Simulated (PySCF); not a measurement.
Md⁹⁷⁺: ionisation energy

Md⁹⁷⁺ [He] 2s2 → Md⁹⁸⁺ [He] 2s1 [2s1/2^1, M_J = 1/2], as a difference of total energies. All numbers are calculated (PySCF 2.14, the two-component X2C-1e Hamiltonian, in an uncontracted even-tempered set (16 s from 110 bohr⁻², ratio 2.4; 14 p from 140 bohr⁻², ratio 2.4; 5 d from 440 bohr⁻², ratio 2.6; 4 f from 660 bohr⁻², ratio 2.6)). Correlated levels: nothing frozen; the 26 highest virtual spinors dropped. "Screened" scales the spin-orbit matrix elements by Boettger's factors to mimic the two-electron term; Breit and QED terms are absent.

| method | ionisation energy (eV) |
| --- | --- |
| GMP2 (spin-free) | 41085.8 |
| GHF (screened spin-orbit) | 41082.4 |
| GMP2 (screened spin-orbit) | 41089.5 |

Question: How much does correlation contribute at GMP2 (screened spin-orbit)?

Answer: 41089.5 − (41082.4) = 7.1 eV, measured against GHF (screened spin-orbit).

For this ion Breit and QED terms and the two-electron picture change, all absent here, outweigh the correlation shift from GHF to GMP2.

For comparison: 41000 ± 400 eV (theoretical estimate listed by NIST; NIST Atomic Spectra Database, ionization energies).
